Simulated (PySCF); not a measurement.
H₆ClNSi₂, singlet, geometry from GFN2-xTB; M062X/6-31G, SS(V)PE(toluene) (PySCF).

The PySCF input:
```python
from pyscf import gto, scf, dft, solvent

mol = gto.Mole()
mol.atom = '''
    Si    0.79388797    0.35786447   -0.75697685
    Cl    1.73683234    0.19744236    1.04440163
    Si   -1.33612925   -0.55959264   -0.64537585
    N    -2.33019624   -0.05776733    0.67351902
    H     0.85450507    1.79219770   -1.06462196
    H     1.69178604   -0.29449976   -1.71358235
    H    -2.10558469   -0.17249243   -1.83135875
    H    -1.30312366   -2.01992135   -0.51354302
    H    -2.70621473    0.87684881    0.67689742
    H    -2.05476619   -0.31008747    1.60968539
'''
mol.basis = '6-31g'
mol.verbose = 4
mol.build()

mf = dft.RKS(mol)
mf.xc = 'm062x'
mf = mf.PCM()
mf.with_solvent.method = 'SS(V)PE'
mf.with_solvent.eps = 2.3741
mf.kernel()
mf.analyze()
```

What the program printed (banner, timings and long lists left out):

```
PySCF version 2.14.0

[INPUT] verbose = 4
[INPUT] num. atoms = 10
[INPUT] num. electrons = 58
[INPUT] charge = 0
[INPUT] spin (= nelec alpha-beta = 2S) = 0
[INPUT] symmetry False subgroup None
[INPUT] Mole.unit = angstrom
[INPUT] Symbol           X                Y                Z      unit          X                Y                Z       unit  Magmom
[INPUT]  1 Si     0.793887970000   0.357864470000  -0.756976850000 AA    1.500230836887   0.676265838013  -1.430478929136 Bohr   0.0
[INPUT]  2 Cl     1.736832340000   0.197442360000   1.044401630000 AA    3.282137446887   0.373111985788   1.973633044749 Bohr   0.0
[INPUT]  3 Si    -1.336129250000  -0.559592640000  -0.645375850000 AA   -2.524918349521  -1.057476830922  -1.219583603908 Bohr   0.0
[INPUT]  4 N     -2.330196240000  -0.057767330000   0.673519020000 AA   -4.403432710091  -0.109164432647   1.272766487485 Bohr   0.0
[INPUT]  5 H      0.854505070000   1.792197700000  -1.064621960000 AA    1.614780554352   3.386762814075  -2.011843930598 Bohr   0.0
[INPUT]  6 H      1.691786040000  -0.294499760000  -1.713582350000 AA    3.197012276962  -0.556523890150  -3.238201333389 Bohr   0.0
[INPUT]  7 H     -2.105584690000  -0.172492430000  -1.831358750000 AA   -3.978978396177  -0.325963451261  -3.460766473326 Bohr   0.0
[INPUT]  8 H     -1.303123660000  -2.019921350000  -0.513543020000 AA   -2.462546823841  -3.817098144662  -0.970455660982 Bohr   0.0
[INPUT]  9 H     -2.706214730000   0.876848810000   0.676897420000 AA   -5.114004673964   1.657004103551   1.279150738225 Bohr   0.0
[INPUT] 10 H     -2.054766190000  -0.310087470000   1.609685390000 AA   -3.882945349116  -0.585980392959   3.041864533814 Bohr   0.0

nuclear repulsion = 270.848825293215
number of shells = 38
number of NR pGTOs = 184
number of NR cGTOs = 60
basis = 6-31g
ecp = {}

******** <class 'pyscf.solvent._attach_solvent.PCMRKS'> ********
method = PCMRKS
initial guess = minao
damping factor = 0
level_shift factor = 0
DIIS = <class 'pyscf.scf.diis.CDIIS'>
diis_start_cycle = 1
diis_space = 8
diis_damp = 0
SCF conv_tol = 1e-09
SCF conv_tol_grad = None
SCF max_cycles = 50
direct_scf = True
direct_scf_tol = 1e-13
XC library pyscf.dft.libxc version 7.1.2
    S. Lehtola, C. Steigemann, M. J. T. Oliveira, and M. A. L. Marques,  SoftwareX 7, 1–5 (2018)
XC functionals = m062x
    Y. Zhao and D. G. Truhlar,  Theor. Chem. Acc. 120, 215 (2008)
    Y. Zhao and D. G. Truhlar,  Theor. Chem. Acc. 120, 215 (2008)
radial grids:
    Treutler-Ahlrichs [JCP 102, 346 (1995); DOI:10.1063/1.469408] (M4) radial grids

becke partition: Becke, JCP 88, 2547 (1988); DOI:10.1063/1.454033
pruning grids: <function nwchem_prune>
grids dens level: 3
symmetrized grids: False
atomic radii adjust function: <function treutler_atomic_radii_adjust>
small_rho_cutoff = 0
******** <class 'pyscf.solvent.pcm.PCM'> (In testing) ********

WARN: PCM is an experimental feature. It is still in testing.
Features and APIs may be changed in the future.

lebedev_order = 29 (302 grids per sphere)
eps = 2.3741
frozen = False
Set gradient conv threshold to 3.16228e-05
Initial guess from minao.
tot grids = 129992
PCM E_diel = -0.000184236496575
Solvent Energy = -0.000184236496575
init E= -1097.60741645077
  HOMO = -0.264907345100241  LUMO = -0.0252915933266127  gap/eV = 6.52028
PCM E_diel = -0.00784163244846718
Solvent Energy = -0.00784163244846718
cycle= 1 E= -1097.2884176525  delta_E= 0.319  |g|= 0.387  |ddm|= 2.74
  HOMO = -0.25957447959713  LUMO = -0.0078897126537405  gap/eV = 6.84869
PCM E_diel = -0.00378076411775663
Solvent Energy = -0.00378076411775663
cycle= 2 E= -1097.29601390627  delta_E= -0.0076  |g|= 0.396  |ddm|= 1.02
  HOMO = -0.306582323011426  LUMO = 0.00174466771049109  gap/eV = 8.39000
PCM E_diel = -0.00496059283607078
Solvent Energy = -0.00496059283607078
cycle= 3 E= -1097.33562090929  delta_E= -0.0396  |g|= 0.0429  |ddm|= 0.474
  HOMO = -0.296888300971721  LUMO = 0.00658327787889701  gap/eV = 8.25788
PCM E_diel = -0.00508503606698211
Solvent Energy = -0.00508503606698211
cycle= 4 E= -1097.3360419389  delta_E= -0.000421  |g|= 0.0142  |ddm|= 0.0732
  HOMO = -0.298272366232501  LUMO = 0.00649291343883851  gap/eV = 8.29309
PCM E_diel = -0.00503123437967843
Solvent Energy = -0.00503123437967843
cycle= 5 E= -1097.3361094012  delta_E= -6.75e-05  |g|= 0.00165  |ddm|= 0.0232
  HOMO = -0.298590101047914  LUMO = 0.00611491863377389  gap/eV = 8.29145
PCM E_diel = -0.00503476843012221
Solvent Energy = -0.00503476843012221
cycle= 6 E= -1097.33611068433  delta_E= -1.28e-06  |g|= 0.000489  |ddm|= 0.0047
  HOMO = -0.298541224281159  LUMO = 0.00621018505068816  gap/eV = 8.29271
PCM E_diel = -0.00503578383414951
Solvent Energy = -0.00503578383414951
cycle= 7 E= -1097.33611081237  delta_E= -1.28e-07  |g|= 6.02e-05  |ddm|= 0.00145
  HOMO = -0.298538681476647  LUMO = 0.00620936632251912  gap/eV = 8.29262
PCM E_diel = -0.00503602639617069
Solvent Energy = -0.00503602639617069
cycle= 8 E= -1097.33611081671  delta_E= -4.34e-09  |g|= 1.48e-05  |ddm|= 0.000365
  HOMO = -0.298539758429939  LUMO = 0.00620917756906691  gap/eV = 8.29264
PCM E_diel = -0.00503605373576271
Solvent Energy = -0.00503605373576271
cycle= 9 E= -1097.33611081689  delta_E= -1.76e-10  |g|= 4.24e-06  |ddm|= 6.46e-05
  HOMO = -0.298539106876431  LUMO = 0.00620913083755825  gap/eV = 8.29262
PCM E_diel = -0.00503604969406948
Solvent Energy = -0.00503604969406948
Extra cycle  E= -1097.3361108169  delta_E= -8.64e-12  |g|= 2.39e-06  |ddm|= 1.42e-05
converged SCF energy = -1097.3361108169
**** SCF Summaries ****
Total Energy =                       -1097.336110816895598
Nuclear Repulsion Energy =             270.848825293214929
One-electron Energy =                -2055.134559166218878
Two-electron Energy =                  686.954659105802534
Two-electron Coulomb Energy =          766.221479580102823
DFT Exchange-Correlation Energy =      -79.266820474300303
HOMO-LUMO gap [eV] =                     8.292621935350075
**** MO energy ****
MO #1   energy= -102.631253775658  occ= 2
MO #2   energy= -67.0346435865283  occ= 2
MO #3   energy= -67.0269768422806  occ= 2
MO #4   energy= -14.7381248527576  occ= 2
MO #5   energy= -9.80015357653596  occ= 2
MO #6   energy= -7.52125807614619  occ= 2
MO #7   energy= -7.51473775113658  occ= 2
MO #8   energy= -7.51468034481553  occ= 2
MO #9   energy= -5.59537797259563  occ= 2
MO #10  energy= -5.58280661714403  occ= 2
MO #11  energy= -3.90379435615718  occ= 2
MO #12  energy= -3.90048275659001  occ= 2
MO #13  energy= -3.90025330287335  occ= 2
MO #14  energy= -3.89010398886204  occ= 2
MO #15  energy= -3.8895244837204   occ= 2
MO #16  energy= -3.88928323041332  occ= 2
MO #17  energy= -0.957130283136333 occ= 2
MO #18  energy= -0.935985916344779 occ= 2
MO #19  energy= -0.657184826743622 occ= 2
MO #20  energy= -0.598858774856782 occ= 2
MO #21  energy= -0.561007993808695 occ= 2
MO #22  energy= -0.464572854092427 occ= 2
MO #23  energy= -0.451745313087964 occ= 2
MO #24  energy= -0.448992318809319 occ= 2
MO #25  energy= -0.423118864907317 occ= 2
MO #26  energy= -0.408706927438709 occ= 2
MO #27  energy= -0.370117233018917 occ= 2
MO #28  energy= -0.367729999133255 occ= 2
MO #29  energy= -0.298539106876431 occ= 2
MO #30  energy= 0.00620913083755825 occ= 0
MO #31  energy= 0.0424230201601348 occ= 0
MO #32  energy= 0.0639721965228117 occ= 0
MO #33  energy= 0.114361403925187  occ= 0
MO #34  energy= 0.151771352982859  occ= 0
MO #35  energy= 0.160879454222515  occ= 0
MO #36  energy= 0.178662252355164  occ= 0
MO #37  energy= 0.186373089967073  occ= 0
 ** Mulliken pop on meta-lowdin orthogonal AOs  **
 ** Mulliken pop  **
 ** Mulliken atomic charges  **
charge of    0Si =      0.30349
charge of    1Cl =     -0.31651
charge of    2Si =      0.44393
charge of    3N =     -0.68891
charge of    4H =     -0.04610
charge of    5H =     -0.04541
charge of    6H =     -0.05829
charge of    7H =     -0.05534
charge of    8H =      0.23098
charge of    9H =      0.23216
Dipole moment(X, Y, Z, Debye): -1.50597,  0.93520, -1.44527
```
